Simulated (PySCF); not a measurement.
Cl4F2Ga2, neutral, multiplicity 1. Atoms are numbered in the order given.

```xyz
8

Ga     0.0000     0.0000     1.4851
Ga     0.0000     0.0000    -1.4851
F      1.2251     0.0000     0.0000
Cl     0.0000    -1.9047     2.4212
Cl     0.0000     1.9047     2.4212
F     -1.2251     0.0000     0.0000
Cl     0.0000    -1.9047    -2.4212
Cl     0.0000     1.9047    -2.4212
```
Charge 0, spin multiplicity 1.

The structure is a stationary point at TPSSh-D3(BJ)/def2-SVP. The isomer is the one that the SMILES or the coordinates give; other isomers of the formula were not compared.

The numbers are results of PySCF with TPSSh-D3(BJ)/def2-SVP, not measurements.

Frequencies are harmonic and unscaled.

```tsv
mode	ν (cm⁻¹)	IR (km/mol)	moving atoms (share of kinetic energy)
1	28	0.3	Cl 87 %, F 11 %
2	49	0.0	Cl 100 %
3	88	0.0	Cl 98 %
4	92	0.0	Cl 63 %, Ga 37 %
5	111	11.0	Cl 55 %, Ga 32 %, F 13 %
6	111	22.5	Cl 69 %, Ga 26 %
7	127	0.0	Ga 67 %, Cl 30 %
8	157	0.0	F 90 %, Cl 10 %
9	226	0.0	Ga 62 %, Cl 30 %
10	233	31.4	F 77 %, Cl 16 %
11	391	0.0	F 92 %
12	394	21.5	Cl 86 %, Ga 9 %
13	411	0.0	Cl 70 %, Ga 19 %, F 11 %
14	448	63.6	F 75 %, Ga 24 %
15	480	324.2	F 78 %, Ga 21 %
16	481	0.0	Cl 56 %, Ga 44 %
17	489	161.2	Cl 53 %, Ga 47 %
18	520	0.0	F 81 %, Ga 17 %
```
